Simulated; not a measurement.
Q: Spin polarisation of the 4d9 shell in Cd3+. Start: [Kr] 4d(up 4.5, down 4.5); electrons of 4d are moved from spin down to spin up, other shells keep equal spins. Calculated with a radial shooting solver on a logarithmic mesh with Libxc functionals: scalar-relativistic Kohn-Sham, PBE, spin-polarised, spherical densities, finite nucleus; Fermi nuclear charge, rms radius of each element as measured or else 0.836 A^(1/3) + 0.57 fm. Estimate the energy gained and the exchange splitting at a moment of 1 Bohr magnetons.

A: At moment 1 the spin-polarisation energy is -0.200 eV and the 4d exchange splitting 0.799 eV, that is 0.799 eV per Bohr magneton; E = -I m^2/4 would give I = 0.799 eV.

Timing: two timed runs behind this took 0.25 s of wall time each, on one thread (processor not recorded).
